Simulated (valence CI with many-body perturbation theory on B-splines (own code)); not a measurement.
Results of a calculation; reference values are marked as such.
Hyperfine factors and g values of No62+

Level of theory: relativistic CI+MBPT: four valence electrons over a frozen Dirac-Fock core [Kr], a basis of 9 s, 9 p, 10 d, 8 f, 5 g, 3 h, 1 i functions for each j, with the one-electron correlation potential Σ1, the two-electron term Σ2, the three-electron term Σ3, Breit, model QED; selected CI, second order for the rest (own B-spline code, finite nucleus).

No measured spectrum was set against this ion. As an estimate, large intervals hold to a few tenths of a per cent, small ones and those within an open d or f shell to about a per cent. The list stops below the first excitations out of the core. Only levels of the ground parity were solved; by the run's estimate the other parity begins above the list, which can be wrong where configurations are misplaced.

A/g_I is the dipole constant over the nuclear g factor μ/I (μ in nuclear magnetons, uniformly magnetised nucleus), B/Q the quadrupole constant per barn. Both hold the static response of the core; the bare values leave it out. Large factors of s and p1/2 electrons are usually good to 5 to 10 %; those of open d and f shells near neutrality can be off by tens of per cent, and small factors of p3/2, d and f electrons come from cancelling terms and can be off by a factor of two or in sign, in half-filled shells by more. B is blank for J = 1/2, where it vanishes, and for nearly pure S terms. Energies count from the lowest level. Levels with J = 0 are left out.

Levels are named by their leading jj configuration (3d3/2^4 stands for four electrons in 3d with j = 3/2), which in mixed levels can hold well under half, so a name can repeat and another be missing. Letters in brackets count levels of one name in rising energy.

| Level | E (cm⁻¹) | g | A/g_I (MHz) | A/g_I bare | B/Q (MHz/b) | B/Q bare |
| --- | --- | --- | --- | --- | --- | --- |
| (4d3/2^3 4d5/2) J=1 | 751560 | 1.492 | -14500 | -10700 | 16500 | 15700 |
| (4d3/2^3 4d5/2) J=4 | 813990 | 1.047 | 61200 | 61600 | -1150 | -2130 |
| (4d3/2^3 4d5/2) J=2 | 832860 | 1.166 | 41200 | 42500 | 76200 | 73700 |
| (4d3/2^3 4d5/2) J=3 | 846750 | 1.086 | 55300 | 56000 | 59900 | 57700 |
| (4d3/2^2 4d5/2^2) J=2 [a] | 1543300 | 1.351 | 5620 | 8210 | 32300 | 31300 |
| (4d3/2^2 4d5/2^2) J=4 [a] | 1564800 | 1.129 | 47800 | 48800 | -31100 | -30700 |
| (4d3/2^2 4d5/2^2) J=3 [a] | 1572300 | 1.195 | 35200 | 36700 | 11400 | 10900 |
| (4d3/2^2 4d5/2^2) J=5 | 1591600 | 1.081 | 54300 | 54900 | 51100 | 49000 |
| (4d3/2^2 4d5/2^2) J=6 | 1609200 | 1.061 | 58600 | 59100 | 66400 | 63700 |
| (4d3/2^2 4d5/2^2) J=1 | 1618300 | 1.018 | 68600 | 68800 | 13200 | 12600 |
| (4d3/2^2 4d5/2^2) J=3 [b] | 1628400 | 1.034 | 64700 | 65100 | 9090 | 8750 |
| (4d3/2^2 4d5/2^2) J=4 [b] | 1637300 | 1.031 | 62800 | 63100 | -8710 | -8020 |
| (4d3/2^2 4d5/2^2) J=2 [b] | 1644700 | 1.061 | 58300 | 58700 | 36200 | 35000 |
| (4d3/2^2 4d5/2^2) J=2 [c] | 1706500 | 0.952 | 78900 | 78500 | -11500 | -11300 |
| (4d3/2^2 4d5/2^2) J=4 [c] | 1731100 | 1.165 | 41300 | 42500 | 97300 | 93900 |

Cost: the run behind this took 94 s (wall time) on one thread of Intel Xeon 6975P-C (Granite Rapids). The host was shared with other jobs.
